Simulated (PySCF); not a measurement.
Rh (SMILES [Rh]), quartet (core potentials on Rh).

Input for PySCF:
```python
from pyscf import gto, scf, dft

mol = gto.M(
    atom='''
Rh    0.000000    0.000000    0.000000
''',
    basis='def2-svpd',
    ecp={'Rh': 'def2-svpd'},
    charge=0,
    spin=3,
    verbose=4,
)

mf = dft.UKS(mol)
mf.xc = 'b3lyp5'
mf = mf.density_fit(auxbasis='def2-universal-jkfit')
mf.kernel()
```

Task: What does this run give for the HOMO energy, total energy, dipole moment, <S^2>?

Result: 
The HOMO energy is -5.12 eV and the total energy is -110.4049 Eh. The dipole moment comes out as 0.00 D and the <S^2> is 3.751.

These values belong to the state on which the SCF converged, which isn't shown to be the lowest.
